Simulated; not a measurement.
Consider the redistribution: `[SiH3]N[AsH2]` + `B/C=C/CO` → `B/C=C/[SiH3]` + `OCN[AsH2]`.

Gas-phase electronic energies from the program, PBE0-D4/def2-TZVP geometries. CCSD(T)/CBS is the MP2 limit (def2-TZVPP, def2-QZVPP) plus CCSD(T) − MP2 in def2-TZVPP, frozen cores. Double bonds are as drawn, so ΔE can hold a change between cis and trans. Functionals use def2-TZVPP. B3LYP here is the variant with VWN-RPA as its local correlation; programs differ in this. For As outer-core shells are correlated without core-valence functions, which leaves a few kJ/mol of doubt a bond. Scalar relativity is left out up to krypton. Each species was taken in one conformer, which may not be the lowest.

`[SiH3]N[AsH2]`:

Cartesian coordinates in Å:
```
Si -1.083 -0.048 -0.484
N 0.315 -0.823 0.150
As 1.812 0.026 0.814
H -1.781 0.798 0.526
H -2.021 -1.096 -0.967
H -0.689 0.844 -1.607
H 0.275 -1.795 0.407
H 2.061 0.926 -0.395
H 1.110 1.168 1.556
```

`B/C=C/CO`:

```xyz
12

B    -1.620   -0.119   -1.689
C    -0.249    0.041   -1.028
C    -0.138    0.159    0.305
C     1.134    0.356    1.057
O     1.221   -0.482    2.191
H    -2.591   -0.204   -0.993
H    -1.746   -0.161   -2.879
H     0.670    0.084   -1.612
H    -1.034    0.110    0.923
H     1.996    0.231    0.389
H     1.167    1.380    1.445
H     1.190   -1.395    1.891
```

`B/C=C/[SiH3]`:

Z-matrix (Å, degrees):
```
Si
C 1 1.869
H 1 1.485 2 109.3
H 1 1.488 2 109.9 3 -120.6
H 1 1.488 2 109.9 3 120.6
C 2 1.347 1 124.8 3 -0.3
H 2 1.091 1 118.2 3 179.7
B 6 1.539 2 121.3 1 -179.9
H 6 1.091 2 117.8 1 0.0
H 8 1.197 6 121.9 2 179.7
H 8 1.198 6 118.7 2 -0.3
```

`OCN[AsH2]`:

```xyz
10

O    -1.936   -0.268   -0.683
C    -0.550   -0.093   -0.608
N    -0.077   -0.323    0.736
As    1.667    0.125    1.164
H    -2.328    0.293   -0.006
H    -0.129   -0.789   -1.346
H    -0.246    0.924   -0.890
H    -0.279   -1.271    1.032
H     1.523    1.593    0.778
H     2.356   -0.191   -0.175
```

```
        level  ΔE (kJ/mol)
      PBE0-D4         72.6
       r2SCAN         74.2
        B3LYP         75.0
HF/def2-TZVPP         84.1
```

Problem. What does CCSD(T)/CBS give? (An estimate is asked.)

Solution. The program gave: +75.0 kJ/mol. The listed levels differ from it by -2.4, -0.8, 0.0, 9.1 kJ/mol.

Largest T1 diagnostic among the species: 0.012.

From PBE to PBE0 (25 % exact exchange), in def2-TZVPP and without D4, ΔE moves by +5.1 kJ/mol. In def2-TZVPP, CCSD(T) changes the Hartree–Fock value by −10.9 kJ/mol (the triples alone add −2.3 kJ/mol) and MP2 changes it by −6.5 kJ/mol.

CCSD(T)/CBS has its own doubt, a few kJ/mol and more with outer-core shells, so smaller differences from it don't rank the levels.

Wall-clock times of runs on species here (9 to 12 atoms): PBE0-D4/def2-TZVPP single point (4 runs), 1.9 to 4.2 s each; MP2/def2-QZVPP single point (4 runs), 16 to 31 s each; PBE0-D4/def2-TZVP relaxation (4 runs), 26 to 32 s each; CCSD(T)/def2-TZVPP single point (4 runs), 1.7 to 7.1 min each; PBE0-D4/def2-TZVP vibrational analysis (3 runs), 1.9 to 3.2 min each. They ran on 2 to 4 threads of AMD EPYC 7R43 or Arm Neoverse V1 (where recorded). Some hosts were shared with other jobs. The program was a development build.
